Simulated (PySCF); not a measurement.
A PySCF script (with the pyscf-properties extension) for the NMR shieldings of SMILES B[SiH2]N1CCC[C@@H]1B, C$_{4}$H$_{13}$B$_{2}$NSi, on a GFN2-xTB geometry:

```python
import basis_set_exchange as bse
import numpy as np
from pyscf import gto, dft
from pyscf.prop import nmr

atoms = """
B     2.136864    1.970355   -0.324000
Si    2.042258    0.022978   -0.170685
N     0.408271   -0.422118    0.169729
C    -0.017078   -1.798366    0.322407
C    -1.514794   -1.744911    0.634762
C    -1.934536   -0.405363    0.035935
C    -0.709875    0.475500    0.325116
B    -0.619275    1.926604   -0.210951
H     2.299076    2.629963    0.635500
H     2.437335    2.474978   -1.341384
H     2.863997   -0.593814    0.905299
H     2.420973   -0.785522   -1.358886
H     0.551587   -2.295717    1.114675
H     0.171369   -2.346465   -0.608518
H    -1.676749   -1.736903    1.714045
H    -2.055848   -2.588463    0.210360
H    -2.850779   -0.008083    0.468322
H    -2.063953   -0.500696   -1.043072
H    -0.784739    0.761849    1.410760
H    -1.560194    2.616449   -0.243962
H     0.447170    2.364687   -0.491219
"""
names = dict.fromkeys(["B", "Si", "N", "C", "H"], "pcSseg-1")
basis = {el: gto.basis.parse(bse.get_basis(n, elements=[el], fmt="nwchem")) for el, n in names.items()}
mol = gto.M(atom=atoms, basis=basis, charge=0, verbose=0)
mf = dft.RKS(mol, xc="PBE0")
mf.grids.level = 2
mf.grids.alignment = dft.numint.BLKSIZE   # the property module wants whole blocks of grid points
mf.conv_tol = 1e-9
mf.kernel()

calc = nmr.RKS(mf)   # GIAO
C = mf.mo_coeff
Co = C[:, mf.mo_occ > 0]
resp = mf.gen_response(singlet=True, hermi=2)
def vind(x):   # induced exchange potential for any number of trial vectors
    d = np.einsum("pi,xij,qj->xpq", C, 2 * x.reshape(-1, C.shape[1], Co.shape[1]), Co, optimize=True)
    return np.einsum("xpq,pi,qj->xij", resp(d - d.transpose(0, 2, 1)), C, Co, optimize=True).ravel()
mo1, _ = nmr.rhf.solve_mo1(calc, with_cphf=vind)
sigma = calc.kernel(mo1)
for i, s in enumerate(sigma):   # ppm
    print("%2d %-2s %9.2f" % (i, mol.atom_pure_symbol(i), np.trace(s) / 3))
```

Question: Give the expected output.

Answer: 
```
 0 B      45.98
 1 Si    405.05
 2 N     228.30
 3 C     133.87
 4 C     153.50
 5 C     154.32
 6 C     107.85
 7 B      23.40
 8 H      24.40
 9 H      24.23
10 H      26.66
11 H      26.72
12 H      28.44
13 H      28.46
14 H      29.71
15 H      29.62
16 H      29.67
17 H      29.82
18 H      28.20
19 H      24.46
20 H      29.57
```

These numbers come from an equivalent density-fitted implementation of the same equations, which agrees with the script to about 0.01 ppm for H and up to a few tenths of a ppm for heavy atoms, so last digits may differ.

Size and cost of the density-fitted run: 208 basis functions, 82 s wall time on 1 thread of an Arm Neoverse N1, shared host; peak memory 1 GiB.
